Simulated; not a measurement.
Pa86+, configuration [He] 2s2 2p1.

Method: scalar-relativistic Kohn-Sham, PBEsol, spin-polarised, spherical densities, finite nucleus; open shells are filled with parallel spins first (spin-orbit coupling, left out, can overturn this in heavy ions); Fermi nuclear charge, rms radius 5.6995 fm; computed with a radial shooting solver on a logarithmic mesh with Libxc functionals.

Energy parts (eV):
total: -347113.03
kinetic: 448851.10
electron-nucleus: -802813.96
Hartree: 9595.75
exchange-correlation: -2745.93

Orbitals (lengths in bohr, moments of r in powers of bohr):
| orbital | occ. | eigenvalue (eV) | <r^2> | <r^4> |
|---|---|---|---|---|
| 1s up | 1 | -124305.4 | 0.0002685 | 2.046e-07 |
| 1s down | 1 | -124277.3 | 0.0002684 | 2.044e-07 |
| 2s up | 1 | -31041.41 | 0.003781 | 0.00002461 |
| 2s down | 1 | -30987.41 | 0.003786 | 0.00002469 |
| 2p up | 1 | -27706.14 | 0.003270 | 0.00002084 |
| 2p down | 0 | -27645.27 | 0.003277 | 0.00002093 |

The highest occupied level is 2p up at -27706 eV. For comparison, the ionisation energy in NIST's Atomic Spectra Database is 30800 eV (theoretical). In exact Kohn-Sham theory the highest level is minus the ionisation energy, but local and semilocal functionals leave it too shallow, through self-interaction and a potential that decays too fast; potentials with the right tail come closer. The electron density at the nucleus is 6.116e+06 e/bohr^3 (large components only). The density falls to 0.001 e/bohr^3 at r = 0.24 bohr. Spin moment in Bohr magnetons: 1.

The calculation behind this took 0.05 s on one thread (processor not recorded).
